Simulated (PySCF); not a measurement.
H3BO3, charge +1, doublet, geometry from GFN2-xTB (a state made from the parent by changing its charge; the spin is typed, not shown lowest). Base run: MP2/6-31G (PySCF).

PySCF was given this input:
```python
from pyscf import gto, scf, mp

mol = gto.M(
    atom='''
O    -1.09308738   -0.88323460   -0.08685725
B    -0.08237348   -0.06601100    0.00677273
O    -0.13218232    1.29940220    0.03495599
O     1.23833739   -0.40566819    0.11022515
H    -2.02706275   -0.67440861   -0.20388540
H     0.62030676    1.87551140    0.23799710
H     1.71408196   -0.95504299   -0.53456646
''',
    basis='6-31g',
    charge=1,
    spin=1,
    verbose=3,
)

mf = scf.UHF(mol)
mf.kernel()

pt = mp.MP2(mf)
pt.kernel()
print('E(MP2) = %.10f' % pt.e_tot)
```

Variants of this job, named by their change:

```
change                        ΔE vs base (kcal/mol)  SCF-reference <S^2>  SCF cycles
----------------------------  ---------------------  -------------------  ----------
base                                          0.000                0.806          27
charge = 2; multiplicity = 3                    [?]                  [?]          28
charge = 0; multiplicity = 1                 -249.5                0.000           9
charge = 1; multiplicity = 6                  430.0                8.760          29
charge = 3; multiplicity = 2                    [?]                  [?]          37
charge = 2; multiplicity = 1                  453.8                0.000          24
charge = 1; multiplicity = 4                  239.0                3.765          50
```

Some entries are withheld; supply them.


- charge = 2; multiplicity = 3, ΔE vs base (kcal/mol): 432.4
- charge = 2; multiplicity = 3, SCF-reference <S^2>: 2.206
- charge = 3; multiplicity = 2, ΔE vs base (kcal/mol): 1071.8
- charge = 3; multiplicity = 2, SCF-reference <S^2>: 1.796

Open shells are given as the SCF converged; they aren't shown to be the lowest states, and a large step between rows can be another state.

All states are at the same geometry, so the differences are vertical. Another spin state of an ion may lie lower. Anions depend strongly on diffuse functions, and one that lies above the neutral species isn't bound at this level. A row whose <S^2> is well above S(S+1) is a mixture of spin states.
